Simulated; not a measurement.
Values are calculated unless marked as measured or tabulated.
All-electron atom: Db III in [Rn] 5f14 6d1 7s1 7p1 (not the ground configuration). Code: a radial shooting solver on a logarithmic mesh with Libxc functionals. Model: scalar-relativistic Kohn-Sham, BLYP, spin-unpolarised, spherical densities, finite nucleus; Fermi nuclear charge, rms radius 5.96 fm (estimated from 0.836 A^(1/3) + 0.57 fm).

X-ray form factor f0, the Fourier transform of the density (f0(0) = 103):

sin(theta)/lambda (1/angstrom)  f0 (electrons)
0.05                                   101.798
0.1                                     98.669
0.15                                    94.513
0.2                                     89.947
0.25                                    85.245
0.3                                     80.560
0.4                                     71.724
0.5                                     64.096
0.6                                     57.774
0.8                                     48.199
1                                       41.333
1.25                                    34.985
1.5                                     29.994
2                                       22.149

Cost: the calculation behind this took 0.18 s of wall time on one thread (processor not recorded).
